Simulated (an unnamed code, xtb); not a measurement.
**C3H6BFSi: 4 structures ranked**

4 gas-phase structures of C3H6BFSi, from a drawn sample of its isomers (lower ones may exist). Each was relaxed with GFN2-xTB:

A. `C[SiH2]C#CBF`, a singlet
B. `CC#CB[SiH2]F`, a singlet
C. `F[Si@@H]1C=CBC1`, a singlet
D. `CBC#C[SiH2]F`, a singlet

Task: Estimate their order in r2SCAN-D4/def2-SVP energy at these geometries, lowest first.

Result: Calculated order at r2SCAN-D4/def2-SVP: C (0.0), A (96.7), D (122.2), B (193.6) kJ/mol.

Energies above the lowest of each column, in kJ/mol; the last columns are at PBE-D3(BJ)/def2-SVP geometries and were run for some of them only (a dash: not run or not comparable):

| structure | GFN2-xTB | HF/STO-3G | r2SCAN-D4/def2-SVP | PBE-D3(BJ)/def2-SVP | CCSD(T)/def2-SVP + ΔMP2/def2-TZVPP |
| --- | --- | --- | --- | --- | --- |
| C | 0.0 | 9.0 | 0.0 | 0.0 | 0.0 |
| A | 81.5 | 0.0 | 96.7 | 99.0 | 100.9 |
| D | 32.3 | 139.5 | 122.2 | 126.1 | 104.8 |
| B | 39.6 | 226.1 | 193.6 | – | – |

CCSD(T)/def2-SVP + ΔMP2/def2-TZVPP puts C lowest of those it was run on; HF/STO-3G picks A. Flexible structures stand in one conformer each, not always the lowest. A keeps a small imaginary mode. Frequencies (GFN2-xTB) were run for A, C, D alone. The ΔMP2 step shifts differences by up to 21.4 kJ/mol, which makes them less sure. ΔMP2 is the change of the MP2 energy from the smaller to the larger basis.

Over these structures GFN2-xTB departs from r2SCAN-D4/def2-SVP by 57.2 kJ/mol on average once a common shift is removed. The r2SCAN-D4/def2-SVP energy: about 2 s on a shared host (unnamed code).

Hardware for the timed runs behind this: 2 threads of Intel Xeon at 2.7 GHz. The machines were shared, and the unnamed code was a development build.
